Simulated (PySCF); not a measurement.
**Excitation energy of Rn by level of theory**

Rn [Rn] (1S) → Rn [Xe] 4f14 5d10 6s2 6p5 6d1 (high-spin determinant), as a difference of total energies. Computed with PySCF 2.14 in aug-cc-pVTZ-DK3 (9s8p6d3f, 84 functions), with the spin-free X2C one-electron Hamiltonian (Gaussian nucleus). Correlated levels: valence: [Xe] 4f14 5d10 frozen. The calculations carry no spin-orbit coupling.

| method | excitation energy (eV) |
| --- | --- |
| UHF | 9.778 |
| MP2 (valence) | 10.226 |
| SCS-MP2 (valence) | 10.247 |
| CCSD (valence) | 10.126 |
| CCSD(T) (valence) | 10.142 |

How much does correlation contribute at CCSD(T) (valence)?

10.142 − (9.778) = 0.364 eV, measured against UHF.

A first-order spin-orbit estimate (lowest level to lowest level, LS coupling) adds -0.985 eV.

The promoted electron is Rydberg-like, and one or two diffuse shells describe it only roughly, which tends to raise the upper state.

One determinant can mix LS terms or lose the atom's symmetry, so its energy needn't be that of a pure term.
